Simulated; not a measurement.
Reactions of CH$_{5}$FSi (`C[SiH2]F`).

Gas-phase electronic energies from the program, PBE0-D4/def2-TZVP geometries. CCSD(T)/CBS is the MP2 limit (def2-TZVPP, def2-QZVPP) plus CCSD(T) − MP2 in def2-TZVPP, frozen cores. This one scheme is used for every species, atoms too. No spin–orbit coupling; open shells (•) take unrestricted orbitals. Spin–orbit coupling would lower the free atoms: a little for Cl. Bonds to Ga, Ge are less sure, by a few kJ/mol each and by 10 to 20 or more in all where they break to atoms, as the def2 sets lack core-valence functions. Scalar relativity is left out up to krypton. Each species was taken in one conformer, which may not be the lowest.

(1) Order these by ΔE at CCSD(T)/CBS, lowest first. (Best estimate.)
A. `C[SiH2]F` + `O[SiH2][SiH3]` → `F[SiH2]O[SiH2][SiH3]` + CH₄
B. `C[SiH2]F` + `N[SiH](N)O` → `CO[SiH](N)N` + `F[SiH3]`
C. `C[SiH2]F` + Cl• → `C[SiH]F`• + HCl
D. `C[SiH2]F` + `N[SiH](F)F` → `F[SiH2]N[SiH](F)F` + CH₄
E. `C[SiH2]F` + `[F][GaH][GaH2]` → `C[SiH2][GaH2]` + `[F][GaH][F]`
F. `C[SiH2]F` + `[OH][GeH3]` → `C[SiH2][O][GeH3]` + H–F
G. `C[SiH2]F` + `N#CCCO` → `COCCC#N` + `F[SiH3]`
H. `C[SiH2]F` + `OB[SiH3]` → `C[SiH2]OB[SiH3]` + H–F

Largest T1 diagnostic: 0.015, for `[F][GaH][F]`.

## Answers

(1) A (-1.36 eV), D (-0.78 eV), C (-0.31 eV), F (+0.26 eV), H (+0.47 eV), E (+0.85 eV), G (+1.00 eV), B (+1.13 eV).

Wall times of runs on species here (2 to 14 atoms): PBE0-D4/def2-TZVPP single point (21 runs), 0.15 to 15 s each on 2 to 4 threads, plus one NVIDIA H100 GPU for one of the runs; PBE0-D4/def2-TZVP vibrational analysis (18 runs), 1.2 s to 3 min each on 2 to 4 threads. They ran on various AMD EPYC, Arm Neoverse and Intel Xeon processors (where recorded). Some hosts and some GPUs were shared with other jobs. The program was a development build.
